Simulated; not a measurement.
Spin states of cyclotrisilazane, started from a rough parent molecule geometry. Each multiplicity (1, 3) was relaxed separately from this start (or a copy with other small noise):

```xyz
15

Si     1.6491    -0.4166    -0.5106
N      0.5118    -1.5124     0.1814
Si    -1.1706    -1.2980     0.4105
N     -1.4211     0.4022     0.5997
Si    -0.5506     1.7074    -0.0275
N      1.1325     1.1659    -0.2623
H      1.8297    -0.6887    -1.9999
H      2.9513    -0.6298     0.1935
H      0.8128    -2.5070     0.2029
H     -2.0088    -1.8324    -0.7195
H     -1.5466    -1.9403     1.7195
H     -2.3366     0.6541     0.9597
H     -0.4932     2.7767     0.9711
H     -1.0910     2.2146    -1.2612
H      1.7312     1.9043    -0.4572
```

Charge 0. Energies are electronic, without zero-point terms. Runs at multiplicity 5 are not shown (unconverged, doubtful or too high), so this orders the listed states alone. The multiplicity alone is fixed; the spatial state is the one that the search reached.

Results with r2SCAN/def2-TZVP (unrestricted):

```
state    ΔE (kcal/mol)  <S²>  point group                                                                           bonding                              Hessian
-------  -------------  ----  -----------  --------------------------------------------------------------------------------  -----------------------------------
singlet            0.0  0.00           Cs                                                                        same bonds                              minimum
triplet           90.6  2.01           C1  complex of H8N3Si3 + H (closest contact H···H 2.0 Å), N1[SiH]N[SiH2]N[SiH2]1.[H]  minimum of the loosely bound pieces
```

- singlet: Bonds (Å): Si1–N2 1.731, Si1–N6 1.722, Si1–H7 1.489, Si1–H8 1.490, N2–Si3 1.731, N2–H9 1.011, Si3–N4 1.722, Si3–H10 1.489 (the first ones only); angles (°): N2–Si1–N6 105.1, N2–Si1–H7 106.1, N2–Si1–H8 114.9, N6–Si1–H7 115.2, N6–Si1–H8 108.5, H7–Si1–H8 107.4, Si1–N2–Si3 129.7, Si1–N2–H9 115.1 (the first ones only).
- triplet: Bonds (Å): Si1–N2 1.737, Si1–N6 1.731, Si1–H7 1.483, Si1–H8 1.485, N2–Si3 1.729, N2–H9 1.010, Si3–N4 1.738, Si3–H10 1.514 (the first ones only); angles (°): N2–Si1–N6 110.5, N2–Si1–H7 109.3, N2–Si1–H8 108.8, N6–Si1–H7 109.1, N6–Si1–H8 108.9, H7–Si1–H8 110.2, Si1–N2–Si3 121.8, Si1–N2–H9 118.4 (the first ones only); closest contact between the pieces: H10···H11 2.01.

triplet: Which piece holds the spin is not read from the run.
triplet: Distances between the pieces and their soft modes are only loosely converged.
